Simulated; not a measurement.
PBE against PBE0 for Mo(O)F4 (SMILES [O]=[Mo]([F])([F])([F])[F]), multiplicity 1. Each level is taken at its own relaxed geometries (where no basis is named, def2-TZVP with def2 ECPs; DFT functionals carry a dispersion term only where D3 is named).

The structure compared is the lowest at PBE0 among those that both levels reach and that pass the checks made (modes over 15 cm⁻¹, clear bonding, no singlet with degenerate open orbitals and, where defined, T1 under 0.022 for singlets or 0.03 for open shells and <S²> within 0.1 of the pure value). Its geometry at PBE0:

```xyz
6

Mo     0.0159    -0.0121     0.0480
O      0.5170    -0.3916     1.5617
F     -1.5774     0.8658     0.2681
F      0.7283     1.6394    -0.3021
F      1.3112    -0.6643    -1.0720
F     -0.9950    -1.4373    -0.5037
```
Charge 0, spin multiplicity 1.

| quantity | PBE | PBE0 | PBE − PBE0 |
|---|---|---|---|
| [O]=[Mo]([F])([F])([F])[F] (C3v) above [O]=[Mo]([F])([F])([F])[F] (C4v) [F–Mo 1.81/1.90 against 1.83 Å; sorted bond angles differing by up to 74°] (kcal/mol) | 18.8 | 19.9 | -1.1 |
| mean F–Mo bond (Å) | 1.856 | 1.832 | +0.024 |
| mean O–Mo bond (Å) | 1.668 | 1.639 | +0.029 |
| highest mode (cm⁻¹) | 1053 | 1132 | -79 |
| harmonic zero-point energy (kcal/mol) | 7.81 | 8.24 | -0.44 |

Energy differences are electronic, without zero-point terms. The ab initio and DFT runs are restricted. Only some starts were tried; other isomers or loose complexes may lie lower. Modes are matched by rank, not by symmetry. 

PBE0 is itself an approximate functional, so these are differences between two approximations. Differences are taken before rounding.
Like structures have the same bonds, angles within 12° and torsions within 30°; open shells and d-metal species must also agree within 0.045 Å and 12 % in the top mode, and such a diatomic may not be both longer by over 0.015 Å and stiffer by over 3 % at one level, to screen out the grossest mismatches of electronic state.
Bonds are judged by distance (1.2 times the sum of covalent radii, 1.32 for bridging hydrogen, 1.5 where pieces are held stiffly; atoms across a flat four-ring of two O, N, S or halogen bridges, and doubly bridged s-block atoms, are not joined).
